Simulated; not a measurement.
Rn26+, configuration [Ar] 3d10 4s2 4p5.75 4d10 4f14 5s0.25 (fractional occupations, a model configuration).

All-electron calculation, scalar-relativistic Kohn-Sham, PBEsol, spin-polarised, spherical densities, point nucleus; open shells are filled with parallel spins first (spin-orbit coupling, left out, can overturn this in heavy ions). Program: a radial shooting solver on a logarithmic mesh with Libxc functionals.

Energy parts (hartree):
| part | energy |
|---|---|
| total | -23255.0832 |
| kinetic | 26721.2938 |
| electron-nucleus | -56802.7118 |
| Hartree | 7213.4736 |
| exchange-correlation | -387.1389 |

Orbitals (lengths in bohr, moments of r in powers of bohr; r(max) is where P^2 peaks; r(90%) holds 90 % of the orbital's charge):
| orbital | occ. | eigenvalue (hartree) | r(90%) | r(max) |
|---|---|---|---|---|
| 1s up | 1 | -3650.922 | 0.0277 | 0.009118 |
| 1s down | 1 | -3650.910 | 0.0277 | 0.009118 |
| 2s up | 1 | -686.1246 | 0.0985 | 0.05339 |
| 2s down | 1 | -686.1173 | 0.0985 | 0.05339 |
| 2p up | 3 | -585.6471 | 0.0947 | 0.04489 |
| 2p down | 3 | -585.6375 | 0.0947 | 0.04489 |
| 3s up | 1 | -187.2650 | 0.239 | 0.1506 |
| 3s down | 1 | -187.2564 | 0.239 | 0.1506 |
| 3p up | 3 | -158.8458 | 0.248 | 0.1518 |
| 3p down | 3 | -158.8366 | 0.248 | 0.1518 |
| 3d up | 5 | -131.7564 | 0.233 | 0.1236 |
| 3d down | 5 | -131.7474 | 0.233 | 0.1236 |
| 4s up | 1 | -63.22542 | 0.505 | 0.3360 |
| 4s down | 1 | -63.20385 | 0.505 | 0.3360 |
| 4p up | 3 | -53.82185 | 0.544 | 0.3556 |
| 4p down | 2.75 | -53.79977 | 0.544 | 0.3556 |
| 4d up | 5 | -43.54210 | 0.575 | 0.3587 |
| 4d down | 5 | -43.51998 | 0.575 | 0.3587 |
| 4f up | 7 | -32.35380 | 0.595 | 0.3140 |
| 4f down | 7 | -32.33292 | 0.595 | 0.3139 |
| 5s up | 0.25 | -29.49433 | 0.962 | 0.6778 |
| 5s down | 0 | -29.45982 | 0.962 | 0.6777 |
| 5p up | 0 | -26.10354 | 1.04 | 0.7321 |
| 5p down | 0 | -26.06905 | 1.04 | 0.7321 |
| 6s up | 0 | -17.37144 | 1.57 | 1.183 |
| 6s down | 0 | -17.33230 | 1.57 | 1.182 |

The highest occupied level is 5s up at -802.58 eV. Summed over all electrons, <r^2> = 6.062 bohr^2, which gives a Langevin (diamagnetic) susceptibility term of -4.8 x 10^-6 cm^3/mol. Spin moment in Bohr magnetons: 0.5.

Cost: the calculation behind this took 0.34 s of wall time on one thread of Arm Neoverse N1. The host was shared, so the time is rough.
